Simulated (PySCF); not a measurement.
Run record: excited-state job, `C(c1occc1)O`.

Method: TDDFT wB97X-D/def2-SVPD, vertical, gas phase, core orbitals frozen in the response (PySCF 2.14.0, density-fitted response routines). Geometry: GFN2-xTB. A driver script takes a list of jobs; this job's settings line and coordinates (Å) are shown.

Input:
```
{"job": {"kind": "uv", "xc": "wB97X-D", "basis": "def2-SVPD", "nstates": 8, "ntriplets": 3}, "charge": 0, "multiplicity": 1}
O     -2.407691     0.057433    -0.871414
C     -1.695217    -0.337707     0.279986
C     -0.221705    -0.114848     0.151600
C      0.834737    -0.974689     0.107229
C      1.993949    -0.172754    -0.038239
C      1.555453     1.112296    -0.077998
O      0.217396     1.160913     0.037068
H     -2.191712     0.978116    -1.060592
H     -2.072041     0.203362     1.162596
H     -1.890846    -1.403534     0.408324
H      0.795392    -2.042284     0.172034
H      3.007073    -0.511922    -0.105250
H      2.070822     2.046105    -0.183070
```

Output:
```
coarse grid: 11328 points
cycle   1  E = -344.0462734778  dE =  1.532e+00  |g| = 6.963e-01  |ddm| = 6.920e+00
cycle   2  E = -344.0380509213  dE =  8.223e-03  |g| = 7.806e-01  |ddm| = 1.639e+00
cycle   3  E = -344.1452289520  dE = -1.072e-01  |g| = 5.620e-02  |ddm| = 8.659e-01
cycle   4  E = -344.1458255568  dE = -5.966e-04  |g| = 2.620e-02  |ddm| = 1.829e-01
cycle   5  E = -344.1459791583  dE = -1.536e-04  |g| = 1.071e-02  |ddm| = 6.691e-02
cycle   6  E = -344.1460069986  dE = -2.784e-05  |g| = 2.856e-03  |ddm| = 2.965e-02
cycle   7  E = -344.1460085838  dE = -1.585e-06  |g| = 7.749e-04  |ddm| = 5.026e-03
final grid: 110688 points
cycle   8  E = -344.2072080604  dE = -8.404e-05  |g| = 3.250e-03  |ddm| = 1.390e-01
cycle   9  E = -344.2072099913  dE = -1.931e-06  |g| = 2.865e-03  |ddm| = 1.698e-02
cycle  10  E = -344.2072114377  dE = -1.446e-06  |g| = 6.506e-04  |ddm| = 3.809e-03
cycle  11  E = -344.2072115350  dE = -9.731e-08  |g| = 3.161e-04  |ddm| = 1.962e-03
cycle  12  E = -344.2072115593  dE = -2.429e-08  |g| = 7.036e-05  |ddm| = 6.566e-04
cycle  13  E = -344.2072115609  dE = -1.570e-09  |g| = 2.226e-05  |ddm| = 2.022e-04
cycle  14  E = -344.2072115611  dE = -2.009e-10  |g| = 5.375e-06  |ddm| = 8.467e-05
converged SCF energy = -344.2072115611

Static polarisability (au): isotropic 64.110, principal 47.395 65.329 79.605

Singlet excitations
state   eV       nm        f      main configurations
  1   6.1164    202.7   0.24027   H->L 0.96
  2   6.7332    184.1   0.00463   H->L+1 0.89
  3   7.0195    176.6   0.00125   H-2->L 0.46, H->L+5 0.32, H->L+2 0.11
  4   7.2543    170.9   0.00300   H-1->L 0.82
  5   7.4944    165.4   0.04600   H->L+3 0.48, H->L+2 0.30
  6   7.6200    162.7   0.01136   H->L+2 0.46, H->L+3 0.40
  7   8.0028    154.9   0.00411   H->L+4 0.42, H-1->L+1 0.27, H-1->L+2 0.10
  8   8.0380    154.2   0.00750   H->L+4 0.42, H-1->L+1 0.26, H-1->L+2 0.10

Triplet excitations (Tamm-Dancoff, eV): 4.0325 5.5002 6.4766
```

The SCF starts on a coarse grid where the log names one; the energy can jump when the final grid takes over, and dE then counts from the start density on the new grid. H and L stand for HOMO and LUMO; the number after each pair is its weight.

Problem. How does the lowest singlet excitation compare with the HOMO–LUMO gap?

Solution. HOMO -8.50 eV and LUMO 1.71 eV give a gap of 10.21 eV; S1 at 6.12 eV lies 4.09 eV below it.

Problem. Give the mean polarisability as a volume in Å³, and the ratio of the largest to the smallest principal value.

Solution. 64.110 au × 0.148185 = 9.50 Å³; 79.605/47.395 = 1.68.

In short: HOMO -8.50 eV, LUMO 1.71 eV; lowest singlet 6.12 eV; lowest triplet 4.03 eV (Tamm–Dancoff); mean polarisability 64.1 au.

Problem. How long does this job take on x86-64 server, one thread, no GPU (shared host)?

Solution. About 31 s.

One conformer stands for the species.
Labels such as C1 count atoms from 1, the log's own numbers from 0.

Note: wB97X-D ran without an empirical dispersion term, which enters the total energy and its gradient alone.

Run time: the TDDFT wB97X-D/def2-SVPD run behind this (13 atoms in its input) needed 31 s on one thread (processor not recorded).
